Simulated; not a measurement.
The numbers below are computed, except where a source is named.
Md2+, configuration [Rn] 5f13. Code: a radial shooting solver on a logarithmic mesh with Libxc functionals. Model: Dirac Kohn-Sham, LDA (Slater exchange, Perdew-Wang correlation), spin-unpolarised, spherical densities, point nucleus; open shells are shared between the two j in proportion to 2j + 1; speed of light set to 13703.6 atomic units (100 times the physical value, a model run).

Unscreened Slater integrals over Kohn-Sham orbitals (cm^-1). Large and small components are both included.

\begin{tabular}{lr}
integral & value \\ \hline
F0(5f7/2,5f7/2) & 201060 \\
F2(5f7/2,5f7/2) & 99813 \\
F4(5f7/2,5f7/2) & 65313 \\
F6(5f7/2,5f7/2) & 48034 \\
F0(5f7/2,5f5/2) & 201060 \\
F2(5f7/2,5f5/2) & 99813 \\
F4(5f7/2,5f5/2) & 65314 \\
G2(5f7/2,5f5/2) & 99813 \\
G4(5f7/2,5f5/2) & 65314 \\
G6(5f7/2,5f5/2) & 48034 \\
F0(5f7/2,6p3/2) & 137960 \\
F2(5f7/2,6p3/2) & 53346 \\
G2(5f7/2,6p3/2) & 28241 \\
G4(5f7/2,6p3/2) & 21598 \\
F0(5f7/2,6p1/2) & 137960 \\
G4(5f7/2,6p1/2) & 21599 \\
F0(5f5/2,5f5/2) & 201070 \\
F2(5f5/2,5f5/2) & 99813 \\
F4(5f5/2,5f5/2) & 65314 \\
F0(5f5/2,6p3/2) & 137960 \\
F2(5f5/2,6p3/2) & 53346 \\
G2(5f5/2,6p3/2) & 28241 \\
G4(5f5/2,6p3/2) & 21598 \\
F0(5f5/2,6p1/2) & 137960 \\
G2(5f5/2,6p1/2) & 28242 \\
F0(6p3/2,6p3/2) & 116730 \\
F2(6p3/2,6p3/2) & 63783 \\
F0(6p3/2,6p1/2) & 116730 \\
G2(6p3/2,6p1/2) & 63783 \\
F0(6p1/2,6p1/2) & 116730 \\
\end{tabular}

Timing: the run behind this took 0.17 s (wall time) on one thread (processor not recorded).
